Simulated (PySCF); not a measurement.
B3LYP has the VWN-RPA correlation part, as in Gaussian. 

These are B3LYP-D3(BJ)/def2-TZVP // B3LYP-D3(BJ)/def2-SVP run with PySCF 2.14.0 values and carry that method's errors.

```python
import json, numpy as np
from pyscf import gto, dft
from fastk import lowrank_exchange
atoms = """
B      2.670295    -1.042570     0.096448
C      1.319546    -0.298558    -0.098239
C      1.168495     1.069527     0.591063
C     -0.078921     1.822712     0.119309
C     -1.347448     0.980601     0.285379
C     -1.233711    -0.388690    -0.408600
B     -2.536617    -1.226485    -0.536954
C      0.036716    -1.140589     0.029169
H      3.680691    -0.427587     0.349847
H      2.750372    -2.233953    -0.097426
H      1.466354    -0.094611    -1.196258
H      1.097850     0.907366     1.682775
H      2.072677     1.678362     0.429380
H      0.041606     2.083965    -0.948794
H     -0.178857     2.776345     0.664589
H     -1.528816     0.814409     1.363613
H     -2.226830     1.526463    -0.092894
H     -1.127180    -0.186139    -1.511526
H     -2.484528    -2.418644    -0.735544
H     -3.618740    -0.685815    -0.537076
H      0.138657    -2.079989    -0.536622
H     -0.081610    -1.436118     1.088364
"""
def scf(charge, spin, dm0=None):
    mol = gto.M(atom=atoms, basis='def2-tzvp', ecp={}, charge=charge, spin=spin, verbose=4, max_memory=5040)
    mf = dft.KS(mol, xc='b3lyp').density_fit(auxbasis="def2-universal-jkfit")
    mf.disp = 'd3bj'
    mf.grids.level = 3
    mf.conv_tol = 1e-8
    mf.max_cycle = 60
    mf.kernel(dm0)
    if not mf.converged:
        mf = mf.newton().run(mf.mo_coeff, mf.mo_occ).undo_soscf()
    return mf
mf = scf(0, 0)
lowrank_exchange(mf)  # same exchange matrices as the stock routine, built faster for response steps
e, occ = np.ravel(mf.mo_energy), np.ravel(mf.mo_occ)
ev = 27.211386245988
occupied, empty = np.sort(e[occ > 0]) * ev, np.sort(e[occ == 0]) * ev
print("highest occupied levels (eV):", np.round(occupied[-6:], 3))
print("lowest empty levels (eV):", np.round(empty[:6], 3))
res = dict(converged=bool(mf.converged), energy=mf.e_tot, dispersion=float(mf.get_dispersion()) if mf.do_disp() else 0.0, nlc=bool(mf.do_nlc()), nao=mf.mol.nao, cycles=mf.cycles,
           occupied=occupied[-8:].tolist(), empty=empty[:8].tolist(), dipole=mf.dip_moment().tolist(), s2=float(mf.spin_square()[0]),
           mulliken=mf.mulliken_pop(verbose=3)[1].tolist(), meta_lowdin=mf.mulliken_meta(verbose=3)[1].tolist())
mf.grids = dft.gen_grid.Grids(mf.mol).set(level=1).build()  # coarser grid for the response steps
for singlet, n in ((True, 6), (False, 3)):
    td = mf.TDA(); td.singlet = singlet; td.nstates = n; td.conv_tol = 1e-4; td.kernel(); td.analyze(verbose=3)
    res["singlets" if singlet else "triplets"] = dict(e=(td.e * ev).tolist(), converged=np.ravel(td.converged).tolist(), f=td.oscillator_strength().tolist() if singlet else None)
dm = mf.make_rdm1()
res["vertical"] = []
for charge, spin in [(1, 1)]:
    ion = scf(charge, spin, np.array([dm / 2, dm / 2]) if dm.ndim == 2 else dm.sum(0))
    res["vertical"].append(dict(charge=charge, spin=spin, energy=ion.e_tot, converged=bool(ion.converged), s2=float(ion.spin_square()[0]), homo=float(np.ravel(ion.mo_energy)[np.ravel(ion.mo_occ) > 0].max() * ev)))
json.dump(res, open("result.json", "w"))
```

Output (fastk is a local helper that only speeds up exchange builds; the second block of atomic charges is the meta-Löwdin one):

```
nuclear repulsion = 357.245142113993
number of shells = 144
number of NR pGTOs = 480
number of NR cGTOs = 332
basis = def2-tzvp
ecp = {}

******** <class 'pyscf.df.df_jk.DFRKS'> ********
method = DFRKS
initial guess = minao
damping factor = 0
level_shift factor = 0
DIIS = <class 'pyscf.scf.diis.CDIIS'>
diis_start_cycle = 1
diis_space = 8
diis_damp = 0
SCF conv_tol = 1e-08
SCF conv_tol_grad = None
SCF max_cycles = 60
direct_scf = False
XC library pyscf.dft.libxc version 7.1.2
    S. Lehtola, C. Steigemann, M. J. T. Oliveira, and M. A. L. Marques,  SoftwareX 7, 1–5 (2018)
XC functionals = b3lyp
    P. J. Stephens, F. J. Devlin, C. F. Chabalowski, and M. J. Frisch,  J. Phys. Chem. 98, 11623 (1994)
radial grids:
    Treutler-Ahlrichs [JCP 102, 346 (1995); DOI:10.1063/1.469408] (M4) radial grids

becke partition: Becke, JCP 88, 2547 (1988); DOI:10.1063/1.454033
grids dens level: 3
symmetrized grids: False
small_rho_cutoff = 0
Initial guess from minao.
tot grids = 250112
******** <class 'pyscf.df.df.DF'> ********
auxbasis = def2-universal-jkfit
Calc dispersion correction with DFTD3.
Parameters: xc=b3lyp, version=d3bj, atm=False
init E= -287.281385279567
  HOMO = -0.333308306803603  LUMO = -0.121062492551169  gap/eV = 5.77550
cycle= 1 E= -286.798759006498  delta_E= 0.483  |g|= 0.499  |ddm|= 3.26
  HOMO = -0.203767387986449  LUMO = -0.0315361765772601  gap/eV = 4.68665
cycle= 2 E= -286.75752787735  delta_E= 0.0412  |g|= 0.648  |ddm|= 1.15
  HOMO = -0.283394794938618  LUMO = -0.056534242516838  gap/eV = 6.17319
cycle= 3 E= -286.867446688242  delta_E= -0.11  |g|= 0.0891  |ddm|= 0.704
  HOMO = -0.284482943025017  LUMO = -0.0619179228097611  gap/eV = 6.05630
cycle= 4 E= -286.869342725191  delta_E= -0.0019  |g|= 0.0236  |ddm|=  0.1
  HOMO = -0.283198190575167  LUMO = -0.0596606081091377  gap/eV = 6.08277
cycle= 5 E= -286.869491225643  delta_E= -0.000149  |g|= 0.00538  |ddm|= 0.0266
  HOMO = -0.283399290436778  LUMO = -0.0599732508996568  gap/eV = 6.07973
cycle= 6 E= -286.869498652307  delta_E= -7.43e-06  |g|= 0.00129  |ddm|= 0.00689
  HOMO = -0.283459923521784  LUMO = -0.0599925801205276  gap/eV = 6.08086
cycle= 7 E= -286.869499055927  delta_E= -4.04e-07  |g|= 0.000357  |ddm|= 0.00159
  HOMO = -0.283437631971103  LUMO = -0.0599647689659304  gap/eV = 6.08101
cycle= 8 E= -286.869499086728  delta_E= -3.08e-08  |g|= 9.34e-05  |ddm|= 0.000372
  HOMO = -0.283435751056042  LUMO = -0.0599652825941926  gap/eV = 6.08094
cycle= 9 E= -286.869499089034  delta_E= -2.31e-09  |g|= 1.84e-05  |ddm|= 0.000121
  HOMO = -0.283436131961549  LUMO = -0.0599676532424122  gap/eV = 6.08089
Extra cycle  E= -286.869499089048  delta_E= -1.35e-11  |g|= 1.85e-05  |ddm|= 4.06e-05
converged SCF energy = -286.869499089048
highest occupied levels (eV): [-9.401 -9.297 -8.717 -8.665 -7.937 -7.713]
lowest empty levels (eV): [-1.632 -1.35   0.695  1.22   1.438  1.494]
Calc dispersion correction with DFTD3.
Parameters: xc=b3lyp, version=d3bj, atm=False
Dipole moment(X, Y, Z, Debye): -0.01434,  0.76824, -0.10366
 ** Mulliken atomic charges  **
charge of    0B =     -0.00290
charge of    1C =     -0.04024
charge of    2C =     -0.17363
charge of    3C =     -0.13963
charge of    4C =     -0.17433
charge of    5C =     -0.03901
charge of    6B =     -0.00307
charge of    7C =     -0.21107
charge of    8H =     -0.01197
charge of    9H =     -0.01065
charge of   10H =      0.05069
charge of   11H =      0.07957
charge of   12H =      0.10234
charge of   13H =      0.07421
charge of   14H =      0.09085
charge of   15H =      0.07964
charge of   16H =      0.10228
charge of   17H =      0.05045
charge of   18H =     -0.01070
charge of   19H =     -0.01197
charge of   20H =      0.11387
charge of   21H =      0.08526
 ** Mulliken atomic charges  **
charge of    0B =      0.03364
charge of    1C =     -0.16367
charge of    2C =     -0.18114
charge of    3C =     -0.18429
charge of    4C =     -0.18114
charge of    5C =     -0.16367
charge of    6B =      0.03360
charge of    7C =     -0.17827
charge of    8H =      0.00013
charge of    9H =      0.00020
charge of   10H =      0.11913
charge of   11H =      0.08832
charge of   12H =      0.09902
charge of   13H =      0.08660
charge of   14H =      0.09695
charge of   15H =      0.08832
charge of   16H =      0.09902
charge of   17H =      0.11914
charge of   18H =      0.00020
charge of   19H =      0.00014
charge of   20H =      0.09997
charge of   21H =      0.08781
tot grids = 76048

******** <class 'pyscf.tdscf.rks.TDA'> for <class 'pyscf.df.df_jk.DFRKS'> ********
nstates = 6 singlet
deg_eia_thresh = 1.000e-03
wfnsym = None
conv_tol = 0.0001
eigh lindep = 1e-12
eigh level_shift = 0
eigh max_cycle = 100

Excitation energies (eV)
[4.99951126 5.19455581 5.40237427 5.53419528 6.04528803 6.11469801]

** Singlet excitation energies and oscillator strengths **
Excited State   1:      4.99951 eV    247.99 nm  f=0.0001
Excited State   2:      5.19456 eV    238.68 nm  f=0.0015
Excited State   3:      5.40237 eV    229.50 nm  f=0.0013
Excited State   4:      5.53420 eV    224.03 nm  f=0.0016
Excited State   5:      6.04529 eV    205.09 nm  f=0.0000
Excited State   6:      6.11470 eV    202.76 nm  f=0.0027

******** <class 'pyscf.tdscf.rks.TDA'> for <class 'pyscf.df.df_jk.DFRKS'> ********
nstates = 3 triplet
deg_eia_thresh = 1.000e-03
wfnsym = None
conv_tol = 0.0001
eigh lindep = 1e-12
eigh level_shift = 0
eigh max_cycle = 100

Excitation energies (eV)
[4.61141237 4.74791135 5.09098344]

** Triplet excitation energies and oscillator strengths **
Excited State   1:      4.61141 eV    268.86 nm  f=0.0000
Excited State   2:      4.74791 eV    261.13 nm  f=0.0000
Excited State   3:      5.09098 eV    243.54 nm  f=0.0000

nuclear repulsion = 357.245142113993
number of shells = 144
number of NR pGTOs = 480
number of NR cGTOs = 332
basis = def2-tzvp
ecp = {}

******** <class 'pyscf.df.df_jk.DFUKS'> ********
method = DFUKS
initial guess = minao
damping factor = 0
level_shift factor = 0
DIIS = <class 'pyscf.scf.diis.CDIIS'>
diis_start_cycle = 1
diis_space = 8
diis_damp = 0
SCF conv_tol = 1e-08
SCF conv_tol_grad = None
SCF max_cycles = 60
direct_scf = False
number electrons alpha = 30  beta = 29
XC library pyscf.dft.libxc version 7.1.2
    S. Lehtola, C. Steigemann, M. J. T. Oliveira, and M. A. L. Marques,  SoftwareX 7, 1–5 (2018)
XC functionals = b3lyp
    P. J. Stephens, F. J. Devlin, C. F. Chabalowski, and M. J. Frisch,  J. Phys. Chem. 98, 11623 (1994)
radial grids:
    Treutler-Ahlrichs [JCP 102, 346 (1995); DOI:10.1063/1.469408] (M4) radial grids

becke partition: Becke, JCP 88, 2547 (1988); DOI:10.1063/1.454033
grids dens level: 3
symmetrized grids: False
small_rho_cutoff = 0
tot grids = 250112
******** <class 'pyscf.df.df.DF'> ********
auxbasis = def2-universal-jkfit
Calc dispersion correction with DFTD3.
Parameters: xc=b3lyp, version=d3bj, atm=False
init E= -286.869499089048
  alpha nocc = 30  HOMO = -0.283436760970145  LUMO = -0.059966296846221
  beta  nocc = 29  HOMO = -0.291668923484609  LUMO = -0.283436760970146

WARN: HOMO -0.283436760970145 >= LUMO -0.283436760970146

cycle= 1 E= -286.483868747319  delta_E= 0.386  |g|= 0.221  |ddm|= 0.505
  alpha nocc = 30  HOMO = -0.523610008134429  LUMO = -0.26301405613469
  beta  nocc = 29  HOMO = -0.519971014631003  LUMO = -0.484711131302831
  HOMO = -0.519971014631  LUMO = -0.484711131303  gap/eV = 0.95947
cycle= 2 E= -286.46226310511  delta_E= 0.0216  |g|= 0.317  |ddm|= 0.573
  alpha nocc = 30  HOMO = -0.486773286905866  LUMO = -0.235769146996473
  beta  nocc = 29  HOMO = -0.481107379056601  LUMO = -0.430262974759298
  HOMO = -0.481107379057  LUMO = -0.430262974759  gap/eV = 1.38355
cycle= 3 E= -286.516657238492  delta_E= -0.0544  |g|= 0.0374  |ddm|= 0.23
  alpha nocc = 30  HOMO = -0.481338342888148  LUMO = -0.228797871875424
  beta  nocc = 29  HOMO = -0.475661639089518  LUMO = -0.42273845868662
  HOMO = -0.47566163909  LUMO = -0.422738458687  gap/eV = 1.44011
cycle= 4 E= -286.517307541519  delta_E= -0.00065  |g|= 0.0156  |ddm|= 0.0433
  alpha nocc = 30  HOMO = -0.481116463199825  LUMO = -0.228096267323249
  beta  nocc = 29  HOMO = -0.475381346810371  LUMO = -0.421127427123604
  HOMO = -0.47538134681  LUMO = -0.421127427124  gap/eV = 1.47632
cycle= 5 E= -286.517407018533  delta_E= -9.95e-05  |g|= 0.00871  |ddm|= 0.0177
  alpha nocc = 30  HOMO = -0.480786511409453  LUMO = -0.228789450777225
  beta  nocc = 29  HOMO = -0.475087272641813  LUMO = -0.420920270268525
  HOMO = -0.475087272642  LUMO = -0.420920270269  gap/eV = 1.47396
cycle= 6 E= -286.517446515115  delta_E= -3.95e-05  |g|= 0.00217  |ddm|= 0.00815
  alpha nocc = 30  HOMO = -0.480937123576362  LUMO = -0.228717198941147
  beta  nocc = 29  HOMO = -0.475238525920622  LUMO = -0.420938039520905
  HOMO = -0.475238525921  LUMO = -0.420938039521  gap/eV = 1.47759
cycle= 7 E= -286.517449150729  delta_E= -2.64e-06  |g|= 0.00133  |ddm|= 0.00284
  alpha nocc = 30  HOMO = -0.48096557864736  LUMO = -0.228788529150347
  beta  nocc = 29  HOMO = -0.475274837040258  LUMO = -0.42094781983003
  HOMO = -0.47527483704  LUMO = -0.42094781983  gap/eV = 1.47831
cycle= 8 E= -286.517450044673  delta_E= -8.94e-07  |g|= 0.000291  |ddm|= 0.000989
  alpha nocc = 30  HOMO = -0.480986450751132  LUMO = -0.228828190369828
  beta  nocc = 29  HOMO = -0.475295162598308  LUMO = -0.420956600547257
  HOMO = -0.475295162598  LUMO = -0.420956600547  gap/eV = 1.47863
cycle= 9 E= -286.517450109362  delta_E= -6.47e-08  |g|= 0.000114  |ddm|= 0.000484
  alpha nocc = 30  HOMO = -0.480981899941752  LUMO = -0.228829176996141
  beta  nocc = 29  HOMO = -0.475289540723629  LUMO = -0.420953491580647
  HOMO = -0.475289540724  LUMO = -0.420953491581  gap/eV = 1.47856
cycle= 10 E= -286.51745011827  delta_E= -8.91e-09  |g|= 4.69e-05  |ddm|= 0.000164
  alpha nocc = 30  HOMO = -0.480983489808553  LUMO = -0.228836578564642
  beta  nocc = 29  HOMO = -0.475290850490291  LUMO = -0.420959069514055
  HOMO = -0.47529085049  LUMO = -0.420959069514  gap/eV = 1.47844
Extra cycle  E= -286.517450117934  delta_E= 3.36e-10  |g|= 5.87e-05  |ddm|= 0.000108
converged SCF energy = -286.517450117934  <S^2> = 0.7525819  2S+1 = 2.0025802
```

Cost: about 8 core-minutes (a rough figure).
